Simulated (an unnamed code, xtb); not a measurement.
## CH6F2Ge2: 5 structures ranked

5 gas-phase structures of CH6F2Ge2, found in a search over its isomers (lower ones may exist). Each was relaxed with GFN2-xTB:

A. `[F][GeH2][CH2][GeH2][F]`, a singlet
B. `[F][GeH]([F])[CH2][GeH3]`, a singlet
C. `[CH3][Ge]([F])([F])[GeH3]`, a singlet
D. `[CH3][GeH2][GeH]([F])[F]`, a singlet
E. `[CH3][Ge@H]([F])[GeH2][F]`, a singlet

**Question.** Estimate their order in r2SCAN-D4/def2-SVP//GFN2-xTB energy at these geometries, lowest first.

**Answer.** Calculated order at r2SCAN-D4/def2-SVP//GFN2-xTB: C (0.0), D (16.9), E (36.3), B (45.1), A (67.0) kJ/mol.

Energies above the lowest of each column, in kJ/mol; the last columns are at r2SCAN-D4/def2-SVP geometries (a dash: not run or not comparable):

```
structure  GFN2-xTB  HF/STO-3G  r2SCAN-D4/def2-SVP//GFN2-xTB  r2SCAN-D4/def2-SVP  CCSD(T)/def2-SVP + ΔMP2/def2-TZVPP
        C       0.3        0.0                           0.0                 0.0                                 0.0
        D       0.0       24.7                          16.9                17.9                                16.4
        E       5.1       40.1                          36.3                36.0                                34.1
        B      71.3       38.4                          45.1                44.6                                   –
        A      69.5       63.0                          67.0                69.5                                   –
```

Every level run on C puts it lowest or level with the lowest. Flexible structures stand in one conformer each, not always the lowest. Frequencies (r2SCAN-D4/def2-SVP) were run for C, D, E alone. ΔMP2 is the change of the MP2 energy from the smaller to the larger basis.

Over these structures GFN2-xTB departs from r2SCAN-D4/def2-SVP//GFN2-xTB by 16.2 kJ/mol on average once a common shift is removed. The r2SCAN-D4/def2-SVP//GFN2-xTB energy: about 7.5 s on a shared host (unnamed code, xtb 6.7.1).

Hardware used for the timed runs behind this: 2 threads of AMD EPYC (Zen 3). The machines were shared, and the unnamed code was a development build.
